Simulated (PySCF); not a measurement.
Input and output

No(NC)2 (singlet). PySCF 2.14.0, RKS TPSS, No Stuttgart RSC 1997 with ECP60, N def2-SVP, C def2-SVP; non-relativistic Hamiltonian with scalar-relativistic core potentials where named; density fitting; no spin-orbit coupling. Purpose: level TPSS.

```python
mol = gto.M(atom='''
No     1.02178    -0.05472    -0.00000
N     -0.15119     0.00810     1.89120
C     -0.63514     0.03401     2.96877
N     -0.15119     0.00810    -1.89120
C     -0.63514     0.03401    -2.96877''',
    basis={'No': 'Stuttgart RSC 1997', 'N': 'def2-SVP', 'C': 'def2-SVP'},
    ecp={'No': 'Stuttgart RSC 1997'},
    charge=0, spin=0)
mf = dft.RKS(mol, xc='TPSS')
mf.grids.atom_grid = (75, 302)  # f atoms: unpruned, at least (60, 302)
mf = mf.density_fit()  # fitting sets: No AutoAux, N def2-universal-JKFIT, C def2-universal-JKFIT
mf.conv_tol = 1e-08; mf.max_cycle = 55
mf.kernel(dm0)  # dm0: converged density of the relaxed state
mf.nuc_grad_method().kernel()
```

Run from Python with OMP_NUM_THREADS=4; the lines above give its settings. Where DIIS fails, smearing, a level shift and second-order steps follow.
It took 9.9 s on 4 threads of Intel(R) Xeon(R) Platinum 8488C (Sapphire Rapids), with other jobs on the host, from an already converged density.

Q: Where do the frontier levels lie, over both spins?

A: HOMO -5.87 eV, LUMO -3.25 eV. 

Q: What are the Mulliken charges and spins?

A: 
```
atom  charge (e)  spin (e)
 No1       1.054     0.000
  N2      -0.310     0.000
  C3      -0.217     0.000
  N4      -0.310     0.000
  C5      -0.217     0.000
```

Q: What forces act on the atoms (eV/Å)?

A: 
```
No  -0.10  0.00  0.00
N    0.51 -0.03 -1.12
C   -0.46  0.02  1.01
N    0.51 -0.03  1.12
C   -0.46  0.02 -1.01
```
Forces carry noise of the integration grid, about 0.01 to 0.03 eV/Å.

The geometry was relaxed with PBE0 (No Stuttgart RSC 1997 with ECP60, N def2-SVP, C def2-SVP).
